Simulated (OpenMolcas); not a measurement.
Yb⁴⁺: CASPT2 settings compared

```
Program             : OpenMolcas
Basis               : ANO-RCC-VDZ [7s6p4d2f]
Scalar Hamiltonian  : DKH2, point nucleus
Active space        : 12 electrons in 7 orbitals (4f)
State averaging     : 2S+1 = 3 even, 21 roots; 2S+1 = 1 even, 28 roots (27 in the spin-orbit step)
Spin-orbit coupling : state interaction with AMFI integrals over the reference wave functions, term energies averaged over their components
```

Methods on the same reference wave functions:
A. CASSCF
B. SS-CASPT2, IPEA 0.4 Eh, sigma1 regulariser 0.4 Eh (closed shells correlated: 4d 5s 5p)
C. SS-CASPT2, IPEA 0.35 Eh, imaginary shift 0.25 Eh (closed shells correlated: 5s 5p)
D. XMS-CASPT2, IPEA 0.4 Eh, sigma1 regulariser 0.3 Eh (closed shells correlated: 5s 5p)

Energies in cm⁻¹ above 4f¹² ³H₆, the measured ground level; measured values from the list in Tchang-Brillet, Wyart, Meftah and Ait Mammar, Atoms 6, 52 (2018).

```csv
Level,A,B,C,D,Measured
4f¹² ³H₆,0.0,0.0,0.0,0.0,0.0
4f¹² ³F₄ [55 %],7210,6040,6700,6770,6112
4f¹² ³H₅,10085,10100,10100,10100,9580
4f¹² ³H₄ [54 %],15628,15030,15350,15400,
4f¹² ³F₃,18628,17040,17760,17980,16372
4f¹² ³F₂,19792,17780,18720,18870,16877
4f¹² ¹G₄ [52 %],25721,25150,25610,25530,
4f¹² ¹I₆,45326,43610,43640,43320,39038
4f¹² ³P₁,49952,44970,47010,46750,41081
4f¹² ³P₂ [62 %],51258,46840,48710,48520,43120
4f¹² ³P₀,51574,46590,48630,48370,39792
```

Deviations, from unrounded energies. A percentage is the sum of absolute deviations over the sum of measured energies, with the sign that they share, or ± where signs differ.

| Against measurement | Levels | A | B | C | D |
| --- | --- | --- | --- | --- | --- |
| mean absolute deviation (cm-1) | 8 | 5200 | 2600 | 3700 | 3600 |
| fine structure of the ground term (%) | 1 | +5.3 | +5.4 | +5.4 | +5.4 |
| other terms of the ground configuration (%) | 7 | +20.4 | ±10.2 | +14.2 | +13.9 |

B lies closest to measurement on these levels and A furthest from it. The largest miss of B in the table is 4f¹² ³P₀, by +6800 cm-1. The ranking rests on the paired levels alone, and a cruder setting can come out closer through cancelling errors.

Among B to D the level of the table that moves most is 4f¹² ³P₁, by 2000 cm-1 (lowest in B, highest in C).

From A to B the spin-free energies of the other terms of 4f¹² shown, above ³H, scale by factors of 0.81 to 0.95, as is usual when dynamic correlation screens the repulsion within a d or f shell.

The lowest spin-free term lies below A's lowest term by 0.560 hartree in B, 0.416 hartree in C, 0.418 hartree in D.

Notes on single computed levels and their measured partners. Energies are in cm⁻¹, with the miss, computed minus measured, in parentheses; the term weight is the lowest over the columns.

```csv
Level,Measured,A,B,C,D,Term weight %,Paired by,Pair
4f¹² ³P₁,41081,49952 (+8871),44970 (+3889),47010 (+5929),46750 (+5669),100,name (listed term from a fit),firm
4f¹² ³P₀,39792,51574 (+11782),46590 (+6798),48630 (+8838),48370 (+8578),100,name (listed term from a fit),firm
```

"Name" means that the configuration has one term of that name, and list and calculation one level of it with that J. These measured values were read from a digital text, not a scan. As paired, the computed order differs from the listed one for the levels of 4f¹² ³P. The spin-orbit step lacks a higher ¹S term of 4f¹², which would mix with 4f¹² ³P₀ and lower it. The pairing is firm, so the calculation misses by these amounts.

CASPT2 does not keep the components of a term degenerate, so their means are used; among the terms shown or strongly mixed into the levels shown the widest spread is 640 cm-1 (4f¹² ¹I, B). Some high roots are left out of the spin-orbit mixing, which shifts the levels that they would mix with. The basis is small and was not contracted for so high a charge. Without dynamic correlation the higher terms of the ground configuration tend to stand too high (concerns A). The CASPT2 spread within a term exceeds the gap to the next term for 4f¹² ¹I and 4f¹² ³P, so the order of their levels is uncertain (concerns B). Some firmly paired levels miss their measured energy by over 15 % even with CASPT2 (concerns B, C, D). Measured partners are found by configuration, term and J, whatever the size of the miss. A level has none where the measured list used here lacks it or the names do not pair, as when under 55 % of the level is one term. A level without a partner can miss by more than the paired ones, and the real levels can be mixed otherwise than the computed ones. Only configurations of the active space appear. Levels that lie high or do not pair safely by name in every column are left out.

The term weight is that of the spin-free term in the level, not the purity of its configuration. A share in square brackets marks a mixed level and gives the weight of the term that names it, the lowest over the columns.

Cost: 4 timed runs behind this took 9.2 to 16 s of wall time each, on one thread of Arm Neoverse V2. Launch command: `OMP_NUM_THREADS=1 MOLCAS_MEM=2252 MOLCAS_PROJECT=a pymolcas a.inp > a.log`. The hosts were shared, so the times are rough.
